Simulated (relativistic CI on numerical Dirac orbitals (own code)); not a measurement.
## Inner-shell lines of Sm XXXVI

These numbers are calculated, not measured: Dirac-Coulomb-Breit CI, orbitals from a KLI potential per configuration, QED by a radiative potential, valence Slater integrals scaled by 0.9 (own radial code, finite nucleus).

Configurations in the expansion (outside the closed core 2s2 2p6 3s2 3p6): 1s²3d⁹, 1s3d⁹4p. Levels of other configurations are missing.

The table holds the strongest lines. The upper levels have an inner-shell vacancy. Auger decay, open to those above the ionisation limit, is not computed, and radiative decays to configurations outside the model are missing too. Absolute energies can be off by a few tenths of a per cent, and at this charge the scaling can make term splittings too narrow, so close lines can change order. LS names give the leading component, which can be well under half, for lower levels too. Brackets number the levels in order of energy.

```
   λ (Å)                Upper             Lower   A (s⁻¹)  gA (s⁻¹)
0.264256   1s3d⁹4p ⁴P°5/2 [3]  1s²3d⁹ ²D5/2 [1]  1.90e+14  1.14e+15
0.264254   1s3d⁹4p ²F°7/2 [4]  1s²3d⁹ ²D5/2 [1]  3.02e+14  2.41e+15
0.264252   1s3d⁹4p ²P°3/2 [5]  1s²3d⁹ ²D5/2 [1]  3.30e+14  1.32e+15
0.264246   1s3d⁹4p ²F°5/2 [7]  1s²3d⁹ ²D3/2 [2]  3.01e+14  1.80e+15
0.264245   1s3d⁹4p ²F°5/2 [6]  1s²3d⁹ ²D5/2 [1]  7.04e+13  4.22e+14
0.264236   1s3d⁹4p ⁴F°3/2 [8]  1s²3d⁹ ²D3/2 [2]  1.45e+14  5.79e+14
 0.26423   1s3d⁹4p ²P°3/2 [9]  1s²3d⁹ ²D3/2 [2]  1.16e+14  4.63e+14
0.264225  1s3d⁹4p ⁴D°1/2 [10]  1s²3d⁹ ²D3/2 [2]  3.22e+14  6.45e+14
0.264075   1s3d⁹4p ²P°3/2 [9]  1s²3d⁹ ²D5/2 [1]  6.72e+12  2.69e+13
0.264011  1s3d⁹4p ⁴P°1/2 [19]  1s²3d⁹ ²D3/2 [2]  1.84e+14  3.68e+14
0.264005  1s3d⁹4p ²D°5/2 [12]  1s²3d⁹ ²D5/2 [1]  1.12e+14  6.72e+14
0.264004  1s3d⁹4p ²F°7/2 [13]  1s²3d⁹ ²D5/2 [1]  3.13e+14  2.51e+15
0.264002  1s3d⁹4p ²D°3/2 [14]  1s²3d⁹ ²D5/2 [1]  4.98e+12  1.99e+13
0.263995  1s3d⁹4p ⁴D°7/2 [16]  1s²3d⁹ ²D5/2 [1]  3.28e+14  2.62e+15
0.263995  1s3d⁹4p ⁴P°3/2 [21]  1s²3d⁹ ²D3/2 [2]  1.11e+14  4.42e+14
0.263993  1s3d⁹4p ²P°3/2 [17]  1s²3d⁹ ²D5/2 [1]  5.98e+14  2.39e+15
0.263987  1s3d⁹4p ²P°1/2 [23]  1s²3d⁹ ²D3/2 [2]  4.36e+14  8.72e+14
0.263984  1s3d⁹4p ²D°5/2 [18]  1s²3d⁹ ²D5/2 [1]  5.69e+14  3.41e+15
0.263982  1s3d⁹4p ²F°5/2 [24]  1s²3d⁹ ²D3/2 [2]  6.39e+14  3.83e+15
0.263974  1s3d⁹4p ²D°3/2 [25]  1s²3d⁹ ²D3/2 [2]  5.63e+14  2.25e+15
```

Timing: the calculation behind this took 0.16 s of wall time on one thread (processor not recorded).
